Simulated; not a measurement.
Reaction (redistribution): `O[SiH2]N[SiH2][SiH3]` + `C#C[Se]C` → `C#C[Se][SiH3]` + `C[SiH2]N[SiH2]O`

Gas-phase electronic energies from the program, PBE0-D4/def2-TZVP geometries. CCSD(T)/CBS adds triple-zeta CCSD(T) − MP2 to the extrapolated MP2 energy (def2 sets, frozen cores). DFT in def2-TZVPP. For Se outer-core shells are correlated without core-valence functions, which leaves a few kJ/mol of doubt a bond. Scalar relativity is left out up to krypton. One conformer a species, not always the lowest.

Question: Is it downhill or uphill in electronic energy at CCSD(T)/CBS, and by how much? (Best estimate.)

Answer: The calculation gave: Downhill: ΔE = -105.4 kJ/mol.

Question: What do these levels give: PBE-D4, r2SCAN-D4, ωB97X-V, ωB97M-V, B2PLYP, HF/def2-TZVPP, MP2/def2-TZVPP, CCSD/def2-TZVPP, CCSD(T)/def2-TZVPP, MP2/def2-QZVPP, HF/CBS(def2), CCSD/CBS(def2)? (Estimate.)

Answer: Computed: PBE-D4 -90.1, r2SCAN-D4 -101.8, ωB97X-V -100.2, ωB97M-V -107.6, B2PLYP -105.4, HF/def2-TZVPP -114.5, MP2/def2-TZVPP -110.3, CCSD/def2-TZVPP -102.6, CCSD(T)/def2-TZVPP -100.5, MP2/def2-QZVPP -113.3, HF/CBS(def2) -115.1, CCSD/CBS(def2) -107.5 kJ/mol.

Largest T1 diagnostic among the species: 0.012.

From PBE to PBE0 (25 % exact exchange), in def2-TZVPP and without D4, ΔE moves by −6.3 kJ/mol. In def2-TZVPP, CCSD(T) changes the Hartree–Fock value by +14.0 kJ/mol (the triples alone add +2.1 kJ/mol) and MP2 changes it by +4.2 kJ/mol.

Wall times of runs on species here (8 to 14 atoms): PBE-D4/def2-TZVPP single point (4 runs), 2.8 to 4.3 s each on 2 threads, plus one NVIDIA H100 GPU for 2 of the runs; PBE0-D4/def2-TZVP vibrational analysis (2 runs), 2.3 min each on 2 threads. They ran on various AMD EPYC and Arm Neoverse processors. The hosts and some GPUs were shared, and the program was a development build.
